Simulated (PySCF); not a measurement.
## Electron correlation in V- (vanadium, charge -1)

[Ar] 3d4 4s2, high-spin 5D determinant. All numbers are calculated (PySCF 2.14, the non-relativistic Hamiltonian (point nucleus), in def2-TZVPPD (6s6p4d2f1g, 67 functions)). Frozen: [Ar]; 6 electrons correlated.

| level | correlation energy (mhartree) |
| --- | --- |
| CCSD | -106.85 |
| (T) | -6.53 |
| CCSD(T) | -113.38 |

Diagnostics: T1 = 0.040, D1 = 0.0964, largest double amplitude 0.097.

T1 exceeds 0.03, a sign that the reference determinant is poor.

Cost of the coupled-cluster step: roughly 11 core-seconds, for 6 correlated electrons.

Iterations:

```
CC2 = 0
CCSD nocc = (np.int64(5), np.int64(1)), nmo = (58, 58)
frozen orbitals [[0, 1, 2, 3, 4, 5, 6, 7, 8], [0, 1, 2, 3, 4, 5, 6, 7, 8]]
max_cycle = 100
direct = 0
conv_tol = 1e-08
conv_tol_normt = 1e-06
diis_space = 8
diis_start_cycle = 0
Init t2, MP2 energy = -0.0873874378363822
Init E_corr(UCCSD) = -0.0873874378494054
cycle = 1  E_corr(UCCSD) = -0.0979299926856656  dE = -0.0105425548  norm(t1,t2) = 0.0947301
cycle = 2  E_corr(UCCSD) = -0.102218475878961  dE = -0.00428848319  norm(t1,t2) = 0.0474068
cycle = 3  E_corr(UCCSD) = -0.106462367705632  dE = -0.00424389183  norm(t1,t2) = 0.0287568
cycle = 4  E_corr(UCCSD) = -0.106704322255637  dE = -0.00024195455  norm(t1,t2) = 0.00555944
cycle = 5  E_corr(UCCSD) = -0.106778646629571  dE = -7.43243739e-05  norm(t1,t2) = 0.00331456
cycle = 6  E_corr(UCCSD) = -0.106848869456639  dE = -7.02228271e-05  norm(t1,t2) = 0.0011868
cycle = 7  E_corr(UCCSD) = -0.106848379103404  dE = 4.90353235e-07  norm(t1,t2) = 0.000584477
cycle = 8  E_corr(UCCSD) = -0.106845128521914  dE = 3.25058149e-06  norm(t1,t2) = 0.00031528
cycle = 9  E_corr(UCCSD) = -0.106853074857601  dE = -7.94633569e-06  norm(t1,t2) = 0.00013888
cycle = 10  E_corr(UCCSD) = -0.106851638905281  dE = 1.43595232e-06  norm(t1,t2) = 6.23493e-05
cycle = 11  E_corr(UCCSD) = -0.106851786127948  dE = -1.47222666e-07  norm(t1,t2) = 2.64369e-05
cycle = 12  E_corr(UCCSD) = -0.106851732571936  dE = 5.35560119e-08  norm(t1,t2) = 1.23806e-05
cycle = 13  E_corr(UCCSD) = -0.106851803315503  dE = -7.07435676e-08  norm(t1,t2) = 6.20904e-06
cycle = 14  E_corr(UCCSD) = -0.106851761749158  dE = 4.15663454e-08  norm(t1,t2) = 2.6831e-06
cycle = 15  E_corr(UCCSD) = -0.106851743555659  dE = 1.81934993e-08  norm(t1,t2) = 1.09765e-06
cycle = 16  E_corr(UCCSD) = -0.106851742410658  dE = 1.14500061e-09  norm(t1,t2) = 5.1534e-07
UCCSD converged
E(UCCSD) = -942.9466723248662  E_corr = -0.106851742410658
UCCSD(T) correction = -0.00652677915984187
```
